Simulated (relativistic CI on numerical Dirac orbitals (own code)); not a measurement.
Level scheme of Hs73+

Computed by Dirac-Coulomb-Breit CI, separate exchange-only KLI orbitals for each configuration, QED by a radiative potential, unscaled Slater integrals (own radial code, finite nucleus).

CI space (outside the closed core [Ar] 3d10): 4s²4p⁵, 4s²4p⁴4d, 4s4p⁶, 4s²4p⁴4f, 4s4p⁵4d, 4s4p⁵4f, 4s²4p³4d4f, 4s4p⁴4d², 4p⁶4d, 4p⁶4f, 4p⁵4d², 4p⁴4d³, 4p⁴4d²4f. Double excitations out of closed p, d and f shells are left out; levels of such configurations are missing from the list, as are those of other unlisted configurations, and high levels can miss mixing partners.

The lowest level is 4s²4p⁵ ²P°3/2, with 100 % of that term; Hund's rules for 4s²4p⁵ give ²P° with J = 3/2, in agreement.

```csv
No.,Configuration,Term,J,E (eV),%,Next component (%),Lifetime (s)
1,4s²4p⁵,²P°,3/2,0.00,100,,
2,4p⁴(3P)4d,⁴D,3/2,274.80,33,33 ²D,7.99e-11
3,4p⁴(3P)4d,⁴D,5/2,281.11,33,27 ²F,2.84e-11
4,4p⁴(3P)4d,⁴P,1/2,281.51,52,25 ²P,7.80e-12
5,4p⁴(3P)4d,²F,7/2,282.96,38,29 ²G,7.33e-03
6,4p⁴(1S)4d,²D,3/2,299.16,67,18 ⁴F,5.21e-11
7,4p⁴(1D)4d,²F,7/2,415.13,49,41 ⁴D,7.03e-08
8,4p⁴(3P)4d,⁴F,9/2,416.92,67,33 ²G,7.33e-08
9,4p⁴(3P)4d,²P,1/2,425.06,62,21 ²S,1.18e-12
10,4p⁴(1S)4d,²D,5/2,439.74,56,21 ⁴P,7.41e-11
11,4p⁴(3P)4d,²P,3/2,450.15,44,33 ²D,3.27e-13
12,4p⁴(3P)4d,²D,5/2,456.44,63,18 ⁴D,2.36e-13
13,4s²4p⁵,²P°,1/2,744.32,49,33 4s²4p⁴4f ⁴D°,1.60e-12
14,4p⁴(1D)4f,²F°,5/2,746.47,44,39 ⁴F°,6.74e-13
15,4p⁴(3P)4f,⁴D°,3/2,749.96,40,36 ²D°,6.64e-13
16,4p⁴(3P)4f,⁴F°,7/2,752.67,33,30 ²G°,6.33e-13
17,4p⁴(3P)4f,²G°,9/2,753.94,38,31 ²H°,5.93e-13
18,4s²4p⁵,²P°,1/2,762.44,51,33 4s²4p⁴4f ⁴D°,1.13e-12
19,4p⁴(1S)4f,²F°,5/2,770.83,61,18 ⁴G°,6.12e-13
20,4p⁴(1D)4f,²G°,9/2,793.58,49,40 ⁴F°,1.13e-12
21,4p⁴(3P)4f,⁴G°,11/2,794.98,67,33 ²H°,1.07e-12
22,4p⁴(3P)4f,²D°,3/2,800.90,51,30 ²P°,1.28e-12
23,4p⁴(3P)4f,²F°,7/2,804.46,62,18 ⁴F°,1.33e-12
24,4p⁴(1D)4f,²D°,5/2,808.70,48,30 ²F°,1.32e-12
25,4p⁴(1S)4f,²F°,7/2,816.76,61,18 ⁴D°,1.12e-12
26,4s4p⁶,²S,1/2,964.85,88,5 4s²4p⁴4d ²S,6.21e-14
27,4p⁴(3P)4d,⁴D,1/2,1018.36,73,14 ²P,1.25e-12
28,4s²4p³4d4f,²H,9/2,1019.23,28,28 ⁴I,
29,4p³(2P°)4d<3D°>4f,⁴H,7/2,1020.63,31,21 ²G,
30,4p⁴(3P)4d,⁴F,3/2,1026.92,33,28 ⁴D,2.60e-11
```

Energies count from the lowest computed level; ° marks odd parity; lifetimes are radiative, by E1, M1, E2, M2, E3 decay to levels of this space only; some are left blank where a channel outside the calculation adds to the decay or the decay crosses a small, uncertain gap. Percentages are summed over parent terms; the parents shown are those of the largest component, closed shells are left out there, and <> holds an intermediate term.

The mean weight of the leading LS term, summed over parents, in these 30 levels is 52 %, and that of the leading jj configuration (from the same eigenvectors) 95 %, so jj coupling describes them better and the LS labels are nominal.

At this charge energies of transitions that change n are usually good to better than 1 %, and those within a shell (Δn = 0) to a few per cent.

LS names give the leading component of a level, which can be under half, so a name can repeat, a term be missing and a line seem to break the LS rules.

Time and hardware: the run behind this took 2.1 s on one thread of AMD EPYC 7R43 (Zen 3). The host was shared with other jobs.
